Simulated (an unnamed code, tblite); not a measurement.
Removing and adding an electron: cis-MoO2(hfac)2 (C₁₀H₂F₁₂MoO₆). Charge 0, multiplicity 1. Geometry: r2SCAN-D4/def2-SVP. The unnamed code, gas phase; energy differences of separate SCF runs; the oxidised species was run as a doublet alone; the reduced species was run as a doublet alone.

```tsv
atom	x (Å)	y (Å)	z (Å)
Mo1	0.372	-0.126	-2.158
O2	0.121	-1.452	-3.162
O3	0.967	1.087	-3.160
O4	-0.300	-1.283	-0.350
C5	0.342	-1.576	0.683
C6	-0.536	-2.006	1.869
F7	-1.269	-3.068	1.542
F8	-1.366	-0.996	2.175
F9	0.187	-2.299	2.953
C10	1.743	-1.513	0.835
C11	2.538	-1.090	-0.218
C12	4.065	-1.109	-0.097
F13	4.581	-1.897	-1.041
F14	4.457	-1.563	1.098
F15	4.545	0.124	-0.260
O16	2.148	-0.652	-1.355
H17	2.206	-1.821	1.771
O18	-1.561	0.452	-2.057
C19	-2.297	1.015	-1.176
C20	-3.776	1.028	-1.579
F21	-4.208	-0.221	-1.749
F22	-3.923	1.692	-2.726
F23	-4.533	1.617	-0.646
C24	-1.892	1.570	0.028
C25	-0.520	1.633	0.350
C26	-0.081	2.195	1.710
F27	0.797	3.182	1.548
F28	0.513	1.210	2.405
F29	-1.112	2.650	2.428
O30	0.425	1.235	-0.368
H31	-2.634	1.979	0.710
```

In the def2 sets Mo takes a core potential; there is no spin–orbit coupling. The xTB rows come from tblite. Single mean-field runs in def2-TZVP are fitted with def2-universal-jkfit. HOMO above LUMO, or a gap near zero within one spin, warns that the state may not be the lowest or that an electron is smeared out.

Task: Estimate orbital energies and vertical ionisation energies and electron affinities at: GFN1-xTB; GFN2-xTB; PBE-D4/def2-TZVP; BLYP-D4/def2-TZVP; PBE0-D4/def2-TZVP.

Result: 
```csv
level,−HOMO (eV),vertical IE (eV),−LUMO (eV),vertical EA (eV),HOMO–LUMO gap (eV),IE − EA (eV),remarks
GFN1-xTB,13.36,15.87,10.96,8.67,2.40,7.21,–
GFN2-xTB,12.63,15.39,11.04,8.70,1.59,6.69,–
PBE-D4/def2-TZVP,7.48,9.66,4.59,2.53,2.89,7.12,"gap within one spin near zero (+1 doublet), gap within one spin near zero (-1 doublet), restricted SCF unstable in HF (singlet)"
BLYP-D4/def2-TZVP,7.35,9.58,4.47,2.45,2.88,7.13,"gap within one spin near zero (+1 doublet), gap within one spin near zero (-1 doublet), restricted SCF unstable in HF (singlet)"
PBE0-D4/def2-TZVP,8.71,10.18,3.89,2.52,4.82,7.67,restricted SCF unstable in HF (singlet)
```

Relaxing the oxidised species (r2SCAN-D4/def2-SVP) changes its energy by -0.05 eV at PBE-D4/def2-TZVP, so the adiabatic ionisation energy to this nearest minimum is 9.61 eV. At PBE0-D4/def2-TZVP it is 9.99 eV.     Raw xTB energy differences between charge states are shifted by several eV; the methods need an empirical correction for them. Sets without diffuse functions give affinities that are too small.

Wall times with 31 atoms in the input: BLYP-D4/def2-TZVP single point in the unnamed code (3 runs), 15 s each on one NVIDIA H100 GPU, with 2 threads; PBE-D4/def2-TZVP single point in the unnamed code (4 runs), 15 to 18 s each on one NVIDIA H100 GPU, with 2 threads; PBE0-D4/def2-TZVP single point in the unnamed code (3 runs), 12 to 25 s each on one NVIDIA H100 GPU, with 2 threads. They ran on 2 threads of AMD EPYC 7R13, plus one NVIDIA H100 GPU. The times give a sense of scale, and aren't a controlled comparison. The hosts and some GPUs were shared, and the unnamed code was a development build.
